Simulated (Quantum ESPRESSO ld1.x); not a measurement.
All-electron atom: At+ in [Hg] 6p3.5 6d0.5 (fractional occupations, a model configuration). Calculated with ld1.x of Quantum ESPRESSO 7.5: Dirac Kohn-Sham, exchange-only PBE, spin-unpolarised, spherical densities, point nucleus; open shells are shared between the two j in proportion to 2j + 1.

Normalised radial functions P(r) = r R(r) (large component), r in bohr:

```
   r/bohr * 6p1/2, o 6d5/2 (the largest magnitude, 0.768, reaches the edge; | marks zero, & curves that meet)
 0.002553                             &
 0.002995                             o*
 0.003543                             o*
 0.004158                             o*
 0.004919                             o*
 0.005772                             o*
 0.006774                             o*
 0.008013                             o *
 0.009404                             o *
  0.01104                             o *
  0.01305                             o  *
  0.01532                             o  *
  0.01798                             o   *
  0.02127                             o   *
  0.02496                             o   *
  0.02929                             |o  *
  0.03464                             |o  *
  0.04065                             |o *
  0.04771                             |o*
  0.05644                             |*o
  0.06623                            *| o
  0.07772                          *  | o
  0.09194                        *    |  o
   0.1079                       *     | o
   0.1276                       *     | o
   0.1498                          *  |o
   0.1758                             &
   0.2079                            o|   *
    0.244                          o  |       *
   0.2863                         o   |        *
   0.3387                          o  |      *
   0.3975                           o | *
   0.4664                        *   o|
   0.5518                  *          | o
   0.6475                *            |   o
   0.7598                 *           |     o
   0.8988                       *     |     o
    1.055                             |  * o
    1.238                             |  o         *
    1.464                            o|                    *
    1.718                         o   |                         *
    2.016                     o       |                          *
    2.385                 o           |                       *
    2.799               o             |                   *
    3.311             o               |             *
    3.886            o                |        *
     4.56             o               |    *
    5.394              o              | *
     6.33                 o           |*
    7.429                    o        *
    8.788                       o     *
    10.31                         o   *
     12.1                           o *
    14.32                            o*
     16.8                             &
```

6p1/2: eigenvalue -17.307 eV, 4 radial nodes at r = 0.0596, 0.176, 0.416, 0.996 bohr, <r> = 2.26 bohr, 90 % of the charge inside 3.31 bohr. 6d5/2: eigenvalue -3.992 eV, 3 radial nodes at r = 0.176, 0.486, 1.42 bohr, <r> = 4.91 bohr, 90 % of the charge inside 7.58 bohr.

Timing: the calculation behind this took 0.89 s (wall time) on one thread of Intel Xeon at 2.6 GHz. The host was shared with other jobs.
